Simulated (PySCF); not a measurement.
PySCF input file for CCl3, SMILES Cl[C](Cl)Cl (connectivity only; charge and spin as stated), charge +1, multiplicity 1, PBE/def2-TZVPD. Geometry optimised at PBE0-D3(BJ)/def2-SVP. The multiplicity is an assumed one; other spin states were not compared. The isomer is the one that the SMILES or the coordinates give; other isomers of the formula were not compared.

```python
import numpy as np
from pyscf import gto, scf, dft, lo
from pyscf.data import radii
from pyscf.prop.polarizability import rks as pol

mol = gto.M(
    atom='''
    Cl    1.64796246    0.00000000   -0.00000000
    C     0.00000000   -0.00000000    0.00000000
    Cl   -0.82398123    1.42717735   -0.00000000
    Cl   -0.82398122   -1.42717735   -0.00000000
    ''',
    basis='def2-TZVPD',
    charge=1,
    spin=0,
    symmetry=True,
    max_memory=1600,
    verbose=4,
)
mf = dft.RKS(mol, xc='pbe').density_fit(auxbasis='def2-universal-jkfit')
mf.grids.level = 3
mf.conv_tol = 1e-10
mf.max_cycle = 100
mf.kernel()
mf.analyze()

# [left out here: the lines that compute and print the populations, bond orders and multipoles]
```

Output:

```
PySCF version 2.14.0

[INPUT] verbose = 4
[INPUT] num. atoms = 4
[INPUT] num. electrons = 56
[INPUT] charge = 1
[INPUT] spin (= nelec alpha-beta = 2S) = 0
[INPUT] symmetry True subgroup None
[INPUT] Mole.unit = angstrom
[INPUT] Symbol           X                Y                Z      unit          X                Y                Z       unit  Magmom
[INPUT]  1 Cl     1.647962460000   0.000000000000   0.000000000000 AA    3.114197712965   0.000000000000   0.000000000000 Bohr   0.0
[INPUT]  2 C      0.000000000000   0.000000000000   0.000000000000 AA    0.000000000000   0.000000000000   0.000000000000 Bohr   0.0
[INPUT]  3 Cl    -0.823981230000   1.427177350000   0.000000000000 AA   -1.557098856482   2.696974322683   0.000000000000 Bohr   0.0
[INPUT]  4 Cl    -0.823981220000  -1.427177350000   0.000000000000 AA   -1.557098837585  -2.696974322683   0.000000000000 Bohr   0.0

nuclear repulsion = 258.995336813043
point group symmetry = D3h, use subgroup C2v
symmetry origin: [5.63602535e-09 0.00000000e+00 0.00000000e+00]
symmetry axis x: [0. 1. 0.]
symmetry axis y: [0. 0. 1.]
symmetry axis z: [1. 0. 0.]
num. orbitals of irrep A1 = 68
num. orbitals of irrep A2 = 23
num. orbitals of irrep B1 = 50
num. orbitals of irrep B2 = 34
number of shells = 61
number of NR pGTOs = 268
number of NR cGTOs = 175
basis = def2-TZVPD
ecp = {}


******** <class 'pyscf.df.df_jk.DFSymAdaptedRKS'> ********
method = DFSymAdaptedRKS
initial guess = minao
damping factor = 0
level_shift factor = 0
DIIS = <class 'pyscf.scf.diis.CDIIS'>
diis_start_cycle = 1
diis_space = 8
diis_damp = 0
SCF conv_tol = 1e-10
SCF conv_tol_grad = None
SCF max_cycles = 100
direct_scf = False
XC library pyscf.dft.libxc version 7.1.2
    S. Lehtola, C. Steigemann, M. J. T. Oliveira, and M. A. L. Marques,  SoftwareX 7, 1–5 (2018)
XC functionals = pbe
    J. P. Perdew, K. Burke, and M. Ernzerhof,  Phys. Rev. Lett. 77, 3865 (1996)
    J. P. Perdew, K. Burke, and M. Ernzerhof,  Phys. Rev. Lett. 78, 1396 (1997)
[...]
MO #102 (B2 #19), energy= 1.17858361293614 occ= 0
MO #103 (A1 #43), energy= 1.37369342208995 occ= 0
MO #104 (A1 #44), energy= 1.54530434775387 occ= 0
MO #105 (B1 #30), energy= 1.54530726453618 occ= 0
MO #106 (B2 #20), energy= 1.5565238718401 occ= 0
MO #107 (A2 #13), energy= 1.55652396866204 occ= 0
MO #108 (B2 #21), energy= 1.56063899627318 occ= 0
MO #109 (B1 #31), energy= 1.58145266031833 occ= 0
MO #110 (A1 #45), energy= 1.58701558608393 occ= 0
MO #111 (B1 #32), energy= 1.58872324917933 occ= 0
MO #112 (A1 #46), energy= 1.58872354018061 occ= 0
MO #113 (A2 #14), energy= 1.60472665894147 occ= 0
MO #114 (A2 #15), energy= 1.6057466658618 occ= 0
MO #115 (B2 #22), energy= 1.60574825262862 occ= 0
MO #116 (A1 #47), energy= 1.61136294317386 occ= 0
MO #117 (B1 #33), energy= 1.6113678941281 occ= 0
MO #118 (A1 #48), energy= 1.61858157615223 occ= 0
MO #119 (A1 #49), energy= 1.63057507126094 occ= 0
MO #120 (B1 #34), energy= 1.63057636982363 occ= 0
MO #121 (B2 #23), energy= 1.6346869247683 occ= 0
MO #122 (A2 #16), energy= 1.63468756944832 occ= 0
MO #123 (B2 #24), energy= 1.71934880706707 occ= 0
MO #124 (B1 #35), energy= 1.73397381901943 occ= 0
MO #125 (A2 #17), energy= 1.74165678206774 occ= 0
MO #126 (B2 #25), energy= 1.74303821948238 occ= 0
MO #127 (A2 #18), energy= 1.7430405407459 occ= 0
MO #128 (B1 #36), energy= 1.76612126101896 occ= 0
MO #129 (A1 #50), energy= 1.76612241995405 occ= 0
MO #130 (B1 #37), energy= 1.90667992638613 occ= 0
MO #131 (A1 #51), energy= 1.92279851747861 occ= 0
MO #132 (B2 #26), energy= 1.92914493679095 occ= 0
MO #133 (A1 #52), energy= 1.95100816405429 occ= 0
MO #134 (B1 #38), energy= 1.95100912944963 occ= 0
MO #135 (A1 #53), energy= 2.07886780855262 occ= 0
MO #136 (B1 #39), energy= 2.07886987767656 occ= 0
MO #137 (B2 #27), energy= 2.08484394599057 occ= 0
MO #138 (B1 #40), energy= 2.12163310561121 occ= 0
MO #139 (A1 #54), energy= 2.13413530729125 occ= 0
MO #140 (B2 #28), energy= 2.13893375574428 occ= 0
MO #141 (A2 #19), energy= 2.13893503520374 occ= 0
MO #142 (A1 #55), energy= 2.22486163245973 occ= 0
MO #143 (B1 #41), energy= 2.22486988186649 occ= 0
MO #144 (A2 #20), energy= 2.27703773882398 occ= 0
MO #145 (B2 #29), energy= 2.27704135116803 occ= 0
MO #146 (B1 #42), energy= 2.55047537813322 occ= 0
MO #147 (A1 #56), energy= 2.5504760334195 occ= 0
MO #148 (A2 #21), energy= 2.78159185168 occ= 0
MO #149 (B2 #30), energy= 2.78159366989649 occ= 0
MO #150 (A1 #57), energy= 2.81446008762546 occ= 0
MO #151 (A1 #58), energy= 2.88582390576599 occ= 0
MO #152 (B1 #43), energy= 2.88582862122426 occ= 0
MO #153 (A2 #22), energy= 3.1798783729885 occ= 0
MO #154 (B2 #31), energy= 3.17988055581089 occ= 0
MO #155 (B2 #32), energy= 3.18372650103664 occ= 0
MO #156 (B1 #44), energy= 3.18444174074293 occ= 0
MO #157 (A1 #59), energy= 3.18444236534875 occ= 0
MO #158 (A1 #60), energy= 3.30666803630615 occ= 0
MO #159 (B1 #45), energy= 3.54518373584806 occ= 0
MO #160 (B1 #46), energy= 3.78943007412991 occ= 0
MO #161 (A1 #61), energy= 3.78943008626205 occ= 0
MO #162 (A1 #62), energy= 3.98097642777233 occ= 0
MO #163 (B2 #33), energy= 10.3815496302912 occ= 0
MO #164 (B1 #47), energy= 10.4014934345185 occ= 0
MO #165 (A2 #23), energy= 10.4846227519248 occ= 0
MO #166 (B2 #34), energy= 10.4846250364945 occ= 0
MO #167 (A1 #63), energy= 10.5742664274825 occ= 0
MO #168 (B1 #48), energy= 10.5742733063292 occ= 0
MO #169 (B1 #49), energy= 10.8390090432288 occ= 0
MO #170 (A1 #64), energy= 10.8390205163167 occ= 0
MO #171 (A1 #65), energy= 11.0910943806723 occ= 0
MO #172 (A1 #66), energy= 21.3703055149971 occ= 0
MO #173 (A1 #67), energy= 25.8396218337825 occ= 0
MO #174 (A1 #68), energy= 25.9542308577454 occ= 0
MO #175 (B1 #50), energy= 25.9542326452189 occ= 0
 ** Mulliken pop on meta-lowdin orthogonal AOs  **
 ** Mulliken pop  **
pop of  0 Cl 1s           1.99999
pop of  0 Cl 2s           1.99962
pop of  0 Cl 3s           1.84880
pop of  0 Cl 4s           0.00384
pop of  0 Cl 5s           0.00112
pop of  0 Cl 6s           0.00063
pop of  0 Cl 2px          1.99986
pop of  0 Cl 2py          1.99991
pop of  0 Cl 2pz          1.99989
pop of  0 Cl 3px          1.15651
pop of  0 Cl 3py          1.92680
pop of  0 Cl 3pz          1.68351
pop of  0 Cl 4px          0.00990
pop of  0 Cl 4py          0.00516
pop of  0 Cl 4pz          0.00543
pop of  0 Cl 5px          0.00124
pop of  0 Cl 5py          0.00029
pop of  0 Cl 5pz          0.00014
pop of  0 Cl 6px          0.00009
pop of  0 Cl 6py          0.00028
pop of  0 Cl 6pz          0.00005
pop of  0 Cl 7px          0.00006
pop of  0 Cl 7py          0.00008
pop of  0 Cl 7pz          0.00004
pop of  0 Cl 3dxy         0.00469
pop of  0 Cl 3dyz         0.00032
pop of  0 Cl 3dz^2        0.00337
pop of  0 Cl 3dxz         0.00644
pop of  0 Cl 3dx2-y2      0.00968
pop of  0 Cl 4dxy         0.00170
pop of  0 Cl 4dyz         0.00005
pop of  0 Cl 4dz^2        0.00007
pop of  0 Cl 4dxz         0.00055
pop of  0 Cl 4dx2-y2      0.00005
pop of  0 Cl 5dxy         0.00021
pop of  0 Cl 5dyz         0.00000
pop of  0 Cl 5dz^2        0.00027
pop of  0 Cl 5dxz         0.00008
pop of  0 Cl 5dx2-y2      0.00053
pop of  0 Cl 4f-3         0.00034
pop of  0 Cl 4f-2         0.00003
pop of  0 Cl 4f-1         0.00001
pop of  0 Cl 4f+0         0.00011
pop of  0 Cl 4f+1         0.00025
pop of  0 Cl 4f+2         0.00025
pop of  0 Cl 4f+3         0.00060
pop of  1 C 1s            1.99988
pop of  1 C 2s            1.06887
pop of  1 C 3s            0.00777
pop of  1 C 4s            0.00074
pop of  1 C 5s            0.00037
pop of  1 C 6s            0.00118
pop of  1 C 2px           0.97567
pop of  1 C 2py           0.97567
pop of  1 C 2pz           0.89305
pop of  1 C 3px           0.00565
pop of  1 C 3py           0.00565
pop of  1 C 3pz           0.00164
pop of  1 C 4px           0.00158
pop of  1 C 4py           0.00158
pop of  1 C 4pz           0.00182
pop of  1 C 3dxy          0.00642
pop of  1 C 3dyz          0.00400
pop of  1 C 3dz^2         0.00410
pop of  1 C 3dxz          0.00400
pop of  1 C 3dx2-y2       0.00642
pop of  1 C 4dxy          0.00050
pop of  1 C 4dyz          0.00009
pop of  1 C 4dz^2         0.00016
pop of  1 C 4dxz          0.00009
pop of  1 C 4dx2-y2       0.00050
pop of  1 C 5dxy          0.00183
pop of  1 C 5dyz          0.00146
pop of  1 C 5dz^2         0.00012
pop of  1 C 5dxz          0.00146
pop of  1 C 5dx2-y2       0.00183
pop of  1 C 4f-3          0.00025
pop of  1 C 4f-2          0.00008
pop of  1 C 4f-1          0.00139
pop of  1 C 4f+0          0.00154
pop of  1 C 4f+1          0.00139
pop of  1 C 4f+2          0.00008
pop of  1 C 4f+3          0.00281
pop of  2 Cl 1s           1.99999
pop of  2 Cl 2s           1.99962
pop of  2 Cl 3s           1.84880
pop of  2 Cl 4s           0.00384
pop of  2 Cl 5s           0.00112
pop of  2 Cl 6s           0.00063
pop of  2 Cl 2px          1.99989
pop of  2 Cl 2py          1.99987
pop of  2 Cl 2pz          1.99989
pop of  2 Cl 3px          1.73422
pop of  2 Cl 3py          1.34908
pop of  2 Cl 3pz          1.68350
pop of  2 Cl 4px          0.00634
pop of  2 Cl 4py          0.00871
pop of  2 Cl 4pz          0.00543
pop of  2 Cl 5px          0.00053
pop of  2 Cl 5py          0.00100
pop of  2 Cl 5pz          0.00014
pop of  2 Cl 6px          0.00023
pop of  2 Cl 6py          0.00013
pop of  2 Cl 6pz          0.00005
pop of  2 Cl 7px          0.00008
pop of  2 Cl 7py          0.00007
pop of  2 Cl 7pz          0.00004
pop of  2 Cl 3dxy         0.00843
pop of  2 Cl 3dyz         0.00491
pop of  2 Cl 3dz^2        0.00337
pop of  2 Cl 3dxz         0.00185
pop of  2 Cl 3dx2-y2      0.00594
pop of  2 Cl 4dxy         0.00046
pop of  2 Cl 4dyz         0.00042
pop of  2 Cl 4dz^2        0.00007
pop of  2 Cl 4dxz         0.00018
pop of  2 Cl 4dx2-y2      0.00129
pop of  2 Cl 5dxy         0.00045
pop of  2 Cl 5dyz         0.00006
pop of  2 Cl 5dz^2        0.00027
pop of  2 Cl 5dxz         0.00002
pop of  2 Cl 5dx2-y2      0.00029
pop of  2 Cl 4f-3         0.00034
pop of  2 Cl 4f-2         0.00020
pop of  2 Cl 4f-1         0.00019
pop of  2 Cl 4f+0         0.00011
pop of  2 Cl 4f+1         0.00007
pop of  2 Cl 4f+2         0.00009
pop of  2 Cl 4f+3         0.00060
pop of  3 Cl 1s           1.99999
pop of  3 Cl 2s           1.99962
pop of  3 Cl 3s           1.84880
pop of  3 Cl 4s           0.00384
pop of  3 Cl 5s           0.00112
pop of  3 Cl 6s           0.00063
pop of  3 Cl 2px          1.99989
pop of  3 Cl 2py          1.99987
pop of  3 Cl 2pz          1.99989
pop of  3 Cl 3px          1.73422
pop of  3 Cl 3py          1.34908
pop of  3 Cl 3pz          1.68350
pop of  3 Cl 4px          0.00634
pop of  3 Cl 4py          0.00871
pop of  3 Cl 4pz          0.00543
pop of  3 Cl 5px          0.00053
pop of  3 Cl 5py          0.00100
pop of  3 Cl 5pz          0.00014
pop of  3 Cl 6px          0.00023
pop of  3 Cl 6py          0.00013
pop of  3 Cl 6pz          0.00005
pop of  3 Cl 7px          0.00008
pop of  3 Cl 7py          0.00007
pop of  3 Cl 7pz          0.00004
pop of  3 Cl 3dxy         0.00843
pop of  3 Cl 3dyz         0.00491
pop of  3 Cl 3dz^2        0.00337
pop of  3 Cl 3dxz         0.00185
pop of  3 Cl 3dx2-y2      0.00594
pop of  3 Cl 4dxy         0.00046
pop of  3 Cl 4dyz         0.00042
pop of  3 Cl 4dz^2        0.00007
pop of  3 Cl 4dxz         0.00018
pop of  3 Cl 4dx2-y2      0.00129
pop of  3 Cl 5dxy         0.00045
pop of  3 Cl 5dyz         0.00006
pop of  3 Cl 5dz^2        0.00027
pop of  3 Cl 5dxz         0.00002
pop of  3 Cl 5dx2-y2      0.00029
pop of  3 Cl 4f-3         0.00034
pop of  3 Cl 4f-2         0.00020
pop of  3 Cl 4f-1         0.00019
pop of  3 Cl 4f+0         0.00011
pop of  3 Cl 4f+1         0.00007
pop of  3 Cl 4f+2         0.00009
pop of  3 Cl 4f+3         0.00060
 [note: PySCF takes these on meta-Lowdin orbitals]
 ** Mulliken atomic charges  **
charge of    0Cl =      0.32719
charge of    1C =      0.01838
charge of    2Cl =      0.32721
charge of    3Cl =      0.32721

WARN: System has nonzero charge 1; the dipole moment is origin-dependent.
Location of origin: [0. 0. 0.]

Dipole moment(X, Y, Z, Debye): -0.00012,  0.00000,  0.00000
Mulliken charges [0.0906 0.728  0.0907 0.0907] spin [0. 0. 0. 0.]
lowdin charges [ 0.8781 -1.6344  0.8781  0.8781] spin [0. 0. 0. 0.]
meta_lowdin charges [0.3272 0.0184 0.3272 0.3272] spin [0. 0. 0. 0.]
IAO charges [ 0.3481 -0.0443  0.3481  0.3481] spin [0. 0. 0. 0.]
bond order Cl1-C2: Mayer 1.189, Wiberg (Lowdin) 2.471
bond order Cl1-Cl3: Mayer 0.161, Wiberg (Lowdin) 0.493
bond order C2-Cl3: Mayer 1.189, Wiberg (Lowdin) 2.471
bond order Cl1-Cl4: Mayer 0.161, Wiberg (Lowdin) 0.493
bond order C2-Cl4: Mayer 1.189, Wiberg (Lowdin) 2.471
bond order Cl3-Cl4: Mayer 0.161, Wiberg (Lowdin) 0.493
dipole / D [-0.0001  0.      0.    ] traceless quadrupole (Buckingham) / D A [[ 3.9895 -0.      0.    ]
 [-0.      3.99   -0.    ]
 [ 0.     -0.     -7.9796]]
ESP charges [ 0.4033 -0.1975  0.3971  0.3971]
Isotropic polarizability 51.4493613753
Polarizability anisotropy 28.3789707345
```

The calculation finished and met its thresholds.

Cost: about 30 core-seconds (a rough figure).
